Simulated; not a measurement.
Reactions of C₂H₆Cl₂SSi₂ (`C=C[SiH](Cl)S[SiH2]Cl`).

Computed with an electronic-structure code on PBE0-D4/def2-TZVP structures; ΔE is electronic, products minus reactants. CCSD(T)/CBS is the MP2 limit (def2-TZVPP, def2-QZVPP) plus CCSD(T) − MP2 in def2-TZVPP, frozen cores. This one scheme is used for every species. DFT in def2-TZVPP. For Br, Ga outer-core shells are correlated without core-valence functions, which leaves a few kJ/mol of doubt a bond. Scalar relativity is left out up to krypton. One conformer a species, not always the lowest.

```
                                                                            reaction  CCSD(T)/CBS(def2) (kJ/mol)
          `C=C[SiH](Cl)S[SiH2]Cl` + `[SiH3]CS` → `C=CSC[SiH3]` + `Cl[SiH2]S[SiH2]Cl`                           ?
                `C=C[SiH](Cl)S[SiH2]Cl` + ethylene → `C=C[SiH](Cl)C=C` + `S[SiH2]Cl`                          68
   `C=C[SiH](Cl)S[SiH2]Cl` + `C[SiH](C)Br` → `C=C[SiH](Cl)Br` + `C[SiH](C)S[SiH2]Cl`                           8
`C=C[SiH](Cl)S[SiH2]Cl` + `[F][GaH][Cl]` → `Cl[SiH2]S[SiH](Cl)Cl` + `C=[CH][GaH][F]`                          35
```

(1) Fill in the missing values. (Best estimate.)

Largest T1 diagnostic: 0.014, for `C=[CH][GaH][F]`.

Results:

(1) Computed: `C=C[SiH](Cl)S[SiH2]Cl` + `[SiH3]CS` → `C=CSC[SiH3]` + `Cl[SiH2]S[SiH2]Cl`: +46.5 kJ/mol.

Wall times of runs on species here (4 to 15 atoms): PBE0-D4/def2-TZVPP single point (13 runs), 0.5 to 12 s each on 2 to 4 threads, plus one NVIDIA H100 GPU for 4 of the runs; PBE0-D4/def2-TZVP vibrational analysis (7 runs), 12 s to 2.5 min each on 2 to 4 threads. They ran on various AMD EPYC, Arm Neoverse and Intel Xeon processors (where recorded). Some hosts and some GPUs were shared with other jobs. The program was a development build.
